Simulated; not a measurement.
Values are calculated unless marked as measured or tabulated.
Mn4+, configuration [Ar] 3d3 (the NIST ground configuration). Level of theory: non-relativistic Kohn-Sham, PBE, spin-unpolarised, spherical densities, point nucleus (a radial shooting solver on a logarithmic mesh with Libxc functionals).

X-ray form factor f0, the Fourier transform of the density (f0(0) = 21):

sin(theta)/lambda (1/angstrom),f0 (electrons)
0.05,20.798
0.1,20.214
0.15,19.307
0.2,18.163
0.25,16.876
0.3,15.535
0.4,12.977
0.5,10.855
0.6,9.266
0.8,7.356
1,6.330
1.25,5.369
1.5,4.461
2,2.936

The run behind this took 0.05 s (wall time) on one thread (processor not recorded).
